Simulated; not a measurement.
The numbers below are computed, except where a source is named.
Mo I, configuration [Kr] 4d5 5s1. Level of theory: Dirac Kohn-Sham, LDA (Slater exchange, Perdew-Wang correlation), spin-unpolarised, spherical densities, finite nucleus; open shells fill j = l - 1/2 first; Fermi nuclear charge, rms radius 4.4091 fm (a radial shooting solver on a logarithmic mesh with Libxc functionals).

Radial electron density D(r) = 4 pi r^2 rho(r):

| r (bohr) | D(r) (e/bohr) |
|---|---|
| 0.002979 | 5.629 |
| 0.00407 | 9.304 |
| 0.005515 | 14.70 |
| 0.007475 | 22.26 |
| 0.01013 | 31.81 |
| 0.01373 | 42.11 |
| 0.01861 | 50.45 |
| 0.02542 | 53.47 |
| 0.03445 | 50.06 |
| 0.04669 | 45.47 |
| 0.06328 | 48.62 |
| 0.08576 | 60.20 |
| 0.1162 | 65.12 |
| 0.1588 | 52.16 |
| 0.2152 | 40.99 |
| 0.2916 | 47.34 |
| 0.3953 | 46.89 |
| 0.5357 | 26.72 |
| 0.726 | 12.56 |
| 0.9839 | 11.57 |
| 1.344 | 9.124 |
| 1.822 | 4.501 |
| 2.469 | 1.931 |
| 3.346 | 0.8772 |
| 4.535 | 0.3230 |
| 6.146 | 0.07140 |
| 8.396 | 0.006984 |
| 11.38 | 0.0002691 |

D(r) has 4 maxima, at r = 0.0248, 0.109, 0.340, 0.992 bohr, and minima at 0.0498, 0.220, 0.852 bohr, inside which lie 2.05, 11.13, 29.39 electrons.

Timing: the run behind this needed 0.13 s (wall time) on one thread of AMD EPYC 7R43. The host was shared with other jobs, which can slow a run.
